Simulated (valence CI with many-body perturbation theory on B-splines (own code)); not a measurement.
The numbers below are computed, except where a source is named.
# Fr LVII: input, log and results

The program does CI of the valence electrons with many-body perturbation theory for a frozen closed Dirac-Fock core.

Command, and the settings that its task file holds:

```sh
python run_cv.py task.json out
```

```
atom Fr  Z=87  mass_number=223  rms_radius_fm=5.6951
core [Ar] 3d10
valence 4s3
avg = 1
basis = S
breit = 1
cap = 10000
capref = 1200
cscale = 1
de = 0.0
dress = 0
eps = 2e-08
extrap = 1
h = 0.27
hh = 1
l2 = 3
lcore = 6
maxit = 60
n2 = 5
natural = 1
nlev = 21
nno = [3, 3, 3, 2, 1]
nroot = 26
nsp = [3, 3, 2, 1, 0]
pt2 = 1
qed = 1
rpa = 1
s1 = 1
s2 = 1
s3 = 1
screen = 1
tol = 2e-05
whole = 1
```

**Question.** What became of the run, and why?

**Answer.** It gave no result: a shell was given more electrons than it holds. The program said: "a valence shell holds more than 4l+2 electrons".
